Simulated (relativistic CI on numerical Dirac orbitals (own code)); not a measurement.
# Line list: Electric-dipole lines, Pa71+

Method of calculation: Dirac-Coulomb-Breit CI, KLI orbitals optimised for each configuration, model QED (radiative potential, 1s self-energy scaled to tabulated hydrogen-like ionisation energies), unscaled Slater integrals (own radial code, finite nucleus).

CI space (outside the closed core [Ne]): 3s2 3p6 3d2, 3s2 3p5 3d3, 3s 3p6 3d3, 3s2 3p6 3d 4s, 3s2 3p6 3d 4p, 3s2 3p6 3d 4d, 3s2 3p5 3d2 4s, 3s2 3p6 3d 4f, 3s2 3p5 3d2 4p, 3s2 3p5 3d2 4d, 3s2 3p6 4s2, 3p6 3d4, 3p5 3d5, 3p5 3d4 4s. Double excitations out of closed p, d and f shells are left out; levels of such configurations are missing from the list, as are those of other unlisted configurations, and high levels can miss mixing partners. These lack a partner that the ground configuration has and come out too high: 3s2 3p5 3d2 4p, 3s2 3p5 3d2 4d.

```tsv
λ vac (Å)	Lower	Upper	A (s⁻¹)	E lower (eV)	E upper (eV)
3.3254	3s2 3p6 3d2 3P_0 [2]	3s2 3p5 3d2 4s 3P°_1 [194]	8.02e+13	32.87	3761.28
3.3257	3s2 3p6 3d2 3F_2 [1]	3s2 3p5 3d2 4s 3G°_3 [190]	8.67e+13	0.00	3728.07
3.3281	3s2 3p6 3d2 3F_2 [1]	3s2 3p5 3d2 4s 3F°_2 [189]	7.39e+13	0.00	3725.41
3.3307	3s2 3p6 3d2 3F_2 [1]	3s2 3p5 3d2 4s 3D°_1 [187]	7.02e+13	0.00	3722.44
9.0217	3s2 3p6 3d2 3F_2 [1]	3s2 3p5 3d3 3D°_1 [83]	2.70e+13	0.00	1374.29
9.0583	3s2 3p6 3d2 3F_3 [3]	3s2 3p5 3d3 1G°_4 [92]	5.93e+12	194.35	1563.09
9.0974	3s2 3p6 3d2 3F_3 [3]	3s2 3p5 3d3 3F°_3 [91]	1.06e+13	194.35	1557.20
9.1088	3s2 3p6 3d2 3P_2 [4]	3s2 3p5 3d3 3S°_1 [93]	2.32e+13	208.19	1569.33
9.1124	3s2 3p6 3d2 1G_4 [5]	3s2 3p5 3d3 1F°_3 [95]	2.08e+13	212.51	1573.12
9.1505	3s2 3p6 3d2 3P_1 [6]	3s2 3p5 3d3 3D°_2 [94]	1.61e+13	215.59	1570.53
9.1527	3s2 3p6 3d2 3F_3 [3]	3s2 3p5 3d3 3D°_2 [90]	2.05e+13	194.35	1548.98
9.1689	3s2 3p6 3d2 1D_2 [12]	3s2 3p5 3d3 1D°_2 [114]	1.69e+13	411.28	1763.50
9.1800	3s2 3p6 3d2 1G_4 [5]	3s2 3p5 3d3 1G°_4 [92]	2.39e+13	212.51	1563.09
9.1886	3s2 3p6 3d2 1D_2 [12]	3s2 3p5 3d3 3D°_3 [113]	1.16e+13	411.28	1760.61
9.1907	3s2 3p6 3d2 3P_2 [4]	3s2 3p5 3d3 3F°_3 [91]	1.17e+13	208.19	1557.20
9.1911	3s2 3p6 3d2 3F_4 [11]	3s2 3p5 3d3 3D°_3 [111]	1.37e+13	399.10	1748.05
9.2258	3s2 3p6 3d2 3F_4 [11]	3s2 3p5 3d3 3F°_4 [110]	1.80e+13	399.10	1742.99
9.2271	3s2 3p6 3d2 3F_4 [11]	3s2 3p5 3d3 3G°_5 [109]	1.73e+13	399.10	1742.80
9.2428	3s2 3p6 3d2 3P_0 [2]	3s2 3p5 3d3 3D°_1 [83]	1.01e+13	32.87	1374.29
9.3529	3s2 3p6 3d2 3F_2 [1]	3s2 3p5 3d3 3F°_2 [82]	1.50e+13	0.00	1325.62
9.4537	3s2 3p6 3d2 3F_3 [3]	3s2 3p5 3d3 3H°_4 [88]	4.01e+12	194.35	1505.85
9.5796	3s2 3p6 3d2 1G_4 [5]	3s2 3p5 3d3 3I°_5 [89]	4.31e+12	212.51	1506.76
9.7736	3s2 3p5 3d3 3I°_7 [40]	3s 3p6 3d3 3H_6 [139]	1.74e+13	757.48	2026.05
9.7758	3s2 3p5 3d3 3H°_6 [19]	3s 3p6 3d3 3G_5 [120]	1.78e+13	559.01	1827.29
9.8203	3s2 3p5 3d3 3G°_5 [20]	3s 3p6 3d3 3G_4 [119]	1.40e+13	559.77	1822.31
9.8215	3s2 3p5 3d3 3F°_4 [29]	3s 3p6 3d3 3D_3 [126]	1.65e+13	598.84	1861.22
9.8239	3s2 3p5 3d3 3F°_3 [10]	3s 3p6 3d3 3D_2 [97]	2.06e+13	373.82	1635.89
9.8275	3s2 3p5 3d3 5G°_6 [39]	3s 3p6 3d3 5F_5 [135]	1.65e+13	749.08	2010.68
9.8385	3s2 3p5 3d3 5G°_5 [37]	3s 3p6 3d3 5F_4 [134]	1.67e+13	744.51	2004.70
9.8422	3s2 3p5 3d3 5G°_4 [15]	3s 3p6 3d3 5F_3 [116]	1.58e+13	549.59	1809.31
19.714	3s2 3p6 3d2 3F_3 [3]	3s2 3p5 3d3 3F°_3 [62]	2.00e+12	194.35	823.28
19.801	3s2 3p6 3d2 1G_4 [5]	3s2 3p5 3d3 1F°_3 [69]	3.22e+12	212.51	838.66
19.812	3s2 3p6 3d2 3F_4 [11]	3s2 3p5 3d3 3D°_3 [79]	3.35e+12	399.10	1024.90
19.877	3s2 3p6 3d2 3P_2 [4]	3s2 3p5 3d3 3D°_2 [66]	2.43e+12	208.19	831.94
19.923	3s2 3p6 3d2 3F_3 [3]	3s2 3p5 3d3 3D°_2 [60]	2.42e+12	194.35	816.67
19.977	3s2 3p6 3d2 3P_0 [2]	3s2 3p5 3d3 3D°_1 [35]	2.99e+12	32.87	653.51
20.007	3s2 3p6 3d2 3F_2 [1]	3s2 3p5 3d3 3D°_3 [34]	9.55e+11	0.00	619.71
20.055	3s2 3p6 3d2 3F_2 [1]	3s2 3p5 3d3 3F°_2 [33]	2.76e+12	0.00	618.23
20.106	3s2 3p6 3d2 3P_2 [4]	3s2 3p5 3d3 3S°_1 [63]	2.61e+12	208.19	824.85
20.135	3s2 3p6 3d2 1G_4 [5]	3s2 3p5 3d3 1G°_4 [65]	3.18e+12	212.51	828.26
20.157	3s2 3p6 3d2 3P_2 [4]	3s2 3p5 3d3 3F°_3 [62]	1.11e+12	208.19	823.28
20.157	3s2 3p6 3d2 3F_2 [1]	3s2 3p5 3d3 3G°_3 [32]	2.23e+12	0.00	615.09
20.165	3s2 3p6 3d2 3F_2 [1]	3s2 3p5 3d3 3D°_1 [31]	2.62e+12	0.00	614.86
20.381	3s2 3p6 3d2 3F_4 [11]	3s2 3p5 3d3 3F°_4 [77]	2.83e+12	399.10	1007.43
20.858	3s2 3p6 3d2 1G_4 [5]	3s2 3p5 3d3 1H°_5 [58]	1.12e+12	212.51	806.94
```

Terms are leading LS components. Brackets give the number of a level in order of energy, since labels repeat. The list gives strong lines, with weight on those to low levels, without lines whose two gauges differ by over a factor of 2.5, among the lowest 200 of 1552 levels, so that lines to higher ones, which can be the strongest, are missing. Levels whose partners in the same complex of configurations lie outside the list can be far off, and so can their lines. Rates are taken at the computed energies, electric ones in the length gauge.

At this charge energies of transitions that change n are usually good to better than 1 %, and those within a shell (Δn = 0) to a few per cent.

LS names give the leading component of a level, which can be under half, so a name can repeat, a term be missing and a line seem to break the LS rules.

Cost: the calculation behind this took 0.89 s of wall time on one thread of Intel Xeon 6975P-C (Granite Rapids). The host was shared with other jobs.
